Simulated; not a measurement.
Program: an electronic-structure code.

CH5ClOSSn (`C[O][SnH]([SH])[Cl]`) at its PBE0-D4/def2-TZVP geometry, where that method's forces vanish. The species carries charge 0 and has multiplicity 1. Sn: def2 effective core potential.

```csv
atom,x (Å),y (Å),z (Å)
C1,0.467,1.627,0.364
O2,-0.327,0.489,0.621
Sn3,-0.464,-0.950,-0.685
S4,-1.353,-2.767,0.544
Cl5,1.729,-1.343,-1.367
H6,0.475,2.237,1.270
H7,0.062,2.238,-0.453
H8,1.502,1.365,0.118
H9,-1.362,-0.549,-2.071
H10,-0.728,-2.347,1.659
```

Question: For each bond, give half the difference of the two atoms' forces along it (eV/Å; positive pushes the atoms apart) under PBE-D4, r2SCAN-D4, B3LYP-D4, ωB97M-V in def2-TZVPP. (Estimate.)

Answer: The calculation gave: 
```json
{"bond": "C1–O2", "length (Å)": "1.411", "PBE-D4": "0.23", "r2SCAN-D4": "0.29", "B3LYP-D4": "0.25", "ωB97M-V": "0.30"}
{"bond": "C1–H6", "length (Å)": "1.093", "PBE-D4": "0.11", "r2SCAN-D4": "-0.05", "B3LYP-D4": "-0.12", "ωB97M-V": "-0.12"}
{"bond": "C1–H7", "length (Å)": "1.098", "PBE-D4": "0.06", "r2SCAN-D4": "-0.06", "B3LYP-D4": "-0.08", "ωB97M-V": "-0.10"}
{"bond": "C1–H8", "length (Å)": "1.096", "PBE-D4": "0.06", "r2SCAN-D4": "-0.07", "B3LYP-D4": "-0.09", "ωB97M-V": "-0.10"}
{"bond": "O2–Sn3", "length (Å)": "1.949", "PBE-D4": "0.36", "r2SCAN-D4": "0.06", "B3LYP-D4": "0.16", "ωB97M-V": "-0.07"}
{"bond": "Sn3–S4", "length (Å)": "2.368", "PBE-D4": "0.14", "r2SCAN-D4": "0.06", "B3LYP-D4": "0.15", "ωB97M-V": "-0.03"}
{"bond": "Sn3–Cl5", "length (Å)": "2.330", "PBE-D4": "0.20", "r2SCAN-D4": "0.07", "B3LYP-D4": "0.23", "ωB97M-V": "0.00"}
{"bond": "Sn3–H9", "length (Å)": "1.700", "PBE-D4": "-0.01", "r2SCAN-D4": "-0.05", "B3LYP-D4": "-0.11", "ωB97M-V": "-0.11"}
{"bond": "S4–H10", "length (Å)": "1.345", "PBE-D4": "0.26", "r2SCAN-D4": "0.01", "B3LYP-D4": "-0.02", "ωB97M-V": "-0.09"}
```

B3LYP here is the variant with VWN-RPA as its local correlation; programs differ in this.

Wall-clock times of runs on this molecule (10 atoms): PBE-D4/def2-TZVPP single point, 4.1 s on 2 threads; PBE0-D4/def2-TZVPP single point, 6 s on 2 threads; r2SCAN-D4/def2-TZVPP single point, 8 s on 2 threads; B3LYP-D4/def2-TZVPP single point, 9.5 s on 2 threads; wB97M-V/def2-TZVPP single point, 20 s on 2 threads; PBE0-D4/def2-TZVP relaxation, 37 s on one NVIDIA H100 GPU, with 2 threads. The processor was AMD EPYC 7R13. The hosts and some GPUs were shared, so the times are rough. The program was a development build.
